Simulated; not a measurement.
Ra2+, configuration [Rn].

Method: Dirac Kohn-Sham, exchange-only LDA, spin-unpolarised, spherical densities, finite nucleus; Fermi nuclear charge, rms radius 5.7211 fm; computed with a radial shooting solver on a logarithmic mesh with Libxc functionals.

Energy parts (eV):
| part | energy |
|---|---|
| total | -680722.27 |
| kinetic | 814481.40 |
| electron-nucleus | -1739771.46 |
| Hartree | 255968.84 |
| exchange | -11401.04 |

Orbitals (lengths in bohr, moments of r in powers of bohr; <r^-3> diverges for s and p1/2):
orbital  occ.  eigenvalue (eV)      <r>      <r^2>  <r^-3>  small-component weight
1s1/2       2        -103831.3  0.01458  0.0002968       -                1.15e-01
2s1/2       2        -19073.77  0.06050   0.004404       -                2.68e-02
2p1/2       2        -18385.12  0.04923   0.003058       -                2.70e-02
2p3/2       4        -15313.45  0.05891   0.004228   30060                2.32e-02
3s1/2       2        -4737.818   0.1574    0.02848       -                9.13e-03
3p1/2       2        -4421.138   0.1481    0.02567       -                9.10e-03
3p3/2       4        -3722.122   0.1656    0.03188    7310                7.99e-03
3d3/2       4        -3204.931   0.1432    0.02406    1295                7.88e-03
3d5/2       6        -3059.833   0.1484    0.02572    1022                7.60e-03
4s1/2       2        -1168.938   0.3440     0.1338       -                3.25e-03
4p1/2       2        -1027.712   0.3431     0.1341       -                3.16e-03
4p3/2       4        -849.5163   0.3789     0.1632    1877                2.72e-03
4d3/2       4        -620.1833   0.3781     0.1649   308.4                2.52e-03
4d5/2       6        -587.0714   0.3891     0.1744   236.9                2.41e-03
4f5/2       6        -286.5492   0.3852     0.1750   56.30                2.07e-03
4f7/2       8        -278.3175   0.3908     0.1801   52.97                2.03e-03
5s1/2       2        -251.7756   0.7323     0.6000       -                9.88e-04
5p1/2       2        -199.0170   0.7677     0.6625       -                8.98e-04
5p3/2       4        -159.6661   0.8498     0.8116   411.7                7.55e-04
5d3/2       4         -82.8989   0.9800      1.095   52.89                5.68e-04
5d5/2       6         -77.3271    1.011      1.166   39.99                5.36e-04
6s1/2       2         -45.7212    1.674      3.134       -                2.19e-04
6p1/2       2         -31.6801    1.902      4.070       -                1.68e-04
6p3/2       4         -25.8932    2.145      5.177   58.63                1.32e-04

The highest occupied level is 6p3/2 at -25.893 eV. Summed over all electrons, <r^2> = 58.17 bohr^2, which gives a Langevin (diamagnetic) susceptibility term of -46.1 x 10^-6 cm^3/mol. The electron density at the nucleus is 4.415e+06 e/bohr^3. For comparison, the ionisation energy in NIST's Atomic Spectra Database is 31 eV (theoretical). In exact Kohn-Sham theory the highest level is minus the ionisation energy, but local and semilocal functionals leave it too shallow, through self-interaction and a potential that decays too fast; potentials with the right tail come closer.

The run behind this took 0.21 s of wall time on one thread (processor not recorded).
